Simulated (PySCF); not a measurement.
C₂H₆GeS₂.
SMILES with atom numbers: `[CH2:1]1[CH2:2][S:3][GeH2:4][S:5]1` (hydrogens: H6, H7 on C1; H8, H9 on C2; H10, H11 on Ge4)

Cartesian coordinates in Å at the PBE0-D3(BJ)/def2-SVP level; atoms count from 1:
```
atom  x, y, z in Å
C1    -0.846   -0.965   -0.133
C2    -1.161    0.414    0.411
S3     0.280    1.191    1.228
Ge4    1.780    0.491   -0.262
S5     0.486   -0.931   -1.387
H6    -0.581   -1.655    0.681
H7    -1.725   -1.373   -0.658
H8    -1.932    0.342    1.195
H9    -1.540    1.071   -0.386
H10    2.961   -0.162    0.478
H11    2.288    1.582   -1.222
```

Computed, not measured: core-valence-separated Tamm–Dancoff BHandHLYP/aug-pcX-1 (pcseg-1 on H, def2-SVPD on S, def2-SVPD on Ge) in PySCF, non-relativistic, gas phase, PBE0-D3(BJ)/def2-SVP geometry. BHandHLYP without relativity tends to put these K edges a few eV too low, so spacings mean more than positions.

The lowest roots of each edge with f over 0.003 (five at most, numbered afresh; weaker and dark ones are left out), with transition dipoles (au) in the frame of the coordinates:

```csv
root,edge,E (eV),f,μx,μy,μz
1,C,285.22,0.0406,0.0301,-0.0233,-0.0660
2,C,285.24,0.0604,-0.0859,-0.0343,-0.0100
3,C,286.54,0.0127,0.0232,-0.0356,-0.0018
4,C,286.55,0.0315,0.0615,0.0250,-0.0084
5,C,287.17,0.0100,-0.0289,-0.0145,0.0195
```

Question: Molecules are fixed in this frame and the field points along (0, 1, 1)/√2. What effective strengths 3 f cos²θ do the roots have (θ between field and μ)?

Answer: root 1 (C1/C2): 0.084, root 2 (C1/C2): 0.021, root 3 (C1 + C2): 0.015, root 4 (C1 + C2): 0.003, root 5 (C1 + C2): 0.000. Root 1 is the strongest. Averaged over all orientations cos²θ is 1/3, which gives f back.

 The BHandHLYP/aug-pcX-1 (pcseg-1 on H, def2-SVPD on S, def2-SVPD on Ge) calculation is non-relativistic and has no spin–orbit coupling, an omission that weighs most on germanium.

One conformer stands for the species.

The PySCF run behind this (11 atoms in its input) took 9.4 s of wall time on one thread of AMD EPYC 7B13, with a peak memory of 0.73 GiB. The host was shared with other jobs.
